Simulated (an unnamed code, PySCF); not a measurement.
Noncovalent pair: HF (SMILES F) (first 2 atoms) with H4OSi (SMILES O[SiH3]); geometry from B3LYP-D3(BJ)/def2-TZVP.
(charge 0, multiplicity 1):
```xyz
8

F      1.011    -1.028     0.190
H      0.841    -0.834     1.096
O      0.510    -0.473     2.715
Si    -0.693     0.550     3.263
H      1.063    -0.930     3.355
H     -1.664    -0.198     4.092
H     -1.330     1.074     2.043
H     -0.107     1.642     4.071
```

Counterpoise-corrected where a basis set is named; no monomer relaxation.

Frozen-core correlation. CBS(a, b) extrapolates the correlation energy as X⁻³ and adds the Hartree–Fock energy of set b.

Run with the unnamed code (Gaussian basis) for Hartree–Fock, density functionals and correlated methods; PySCF for the dispersion terms.

PBE/def2-TZVPPD gives -34.5 kJ/mol for the interaction energy.

### Question
How do the other levels lie against it? Give each less PBE: PBE-D3(BJ)/def2-TZVPPD, r2SCAN/def2-TZVPPD, B3LYP/def2-TZVPPD, wB97M-V/def2-TZVPPD, B2PLYP/def2-TZVPPD, MP2/CBS(aug-cc-pV(T+d)Z, aug-cc-pV(Q+d)Z), MP2/CBS(aug-cc-pV(T+d)Z, aug-cc-pV(Q+d)Z) + ΔCCSD(T)/aug-cc-pV(D+d)Z.

### Answer
PBE-D3(BJ)/def2-TZVPPD -2.6; r2SCAN/def2-TZVPPD -1.9; B3LYP/def2-TZVPPD 0.7; wB97M-V/def2-TZVPPD -0.9; B2PLYP/def2-TZVPPD 0.3; MP2/CBS(aug-cc-pV(T+d)Z, aug-cc-pV(Q+d)Z) -0.9; MP2/CBS(aug-cc-pV(T+d)Z, aug-cc-pV(Q+d)Z) + ΔCCSD(T)/aug-cc-pV(D+d)Z -0.7 kJ/mol. 2 of 7 lie above PBE; the widest gap is to PBE-D3(BJ)/def2-TZVPPD.

The unnamed code is a first-principles code.
